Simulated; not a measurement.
The structure below was handed to an optimiser as a first guess. H4SSi2, drawn as [SiH3][SiH]=S; pre-relaxed with PBE/def2-TZVP. The geometry shown is the pre-relaxed one.

```xyz
7

Si     1.3061     0.1572    -0.0397
Si    -1.0413    -0.0438     0.0268
S      2.5254    -1.3846     0.0248
H      1.8033     1.5740    -0.1366
H     -1.6941     1.3009    -0.0390
H     -1.4215    -0.7286     1.2996
H     -1.4780    -0.8752    -1.1358
```
Charge 0, spin multiplicity 1.

Q: Describe the outcome of relaxing it with frozen-core MP2/def2-TZVP, restricted.

A: After 4 energy evaluations the energy has fallen by 1.40 kJ/mol and the intended bonds are there. The end point (Cs): first-order saddle, 53i cm⁻¹. The lowest imaginary mode moves mainly H5, H7, H6. The symmetry of the start probably held the run here.
Followed downhill from there, the structure relaxes by a further 1.00 kJ/mol and now the bonds are those of the previous point (now against before: another conformation, H–Si–Si–S torsions 0/121° against 60/180°). The end point (Cs): minimum.

Final geometry:
```xyz
7

Si     1.3015     0.1290     0.0342
Si    -1.0415    -0.0584     0.0119
S      2.5338    -1.2062    -0.6888
H      1.7679     1.3893     0.6653
H     -1.6033     1.0903    -0.7333
H     -1.5349    -0.0100     1.4064
H     -1.4221    -1.3302    -0.6299
```

Another start of this set ends 64.0 kJ/mol lower at this level ([SiH2]1[SiH2]S1; C2v). Bonds are judged by distance (1.2 times the sum of covalent radii, 1.32 for bridging hydrogen, 1.5 where pieces are held stiffly; atoms across a flat four-ring of two O, N, S or halogen bridges, and doubly bridged s-block atoms, are not joined).
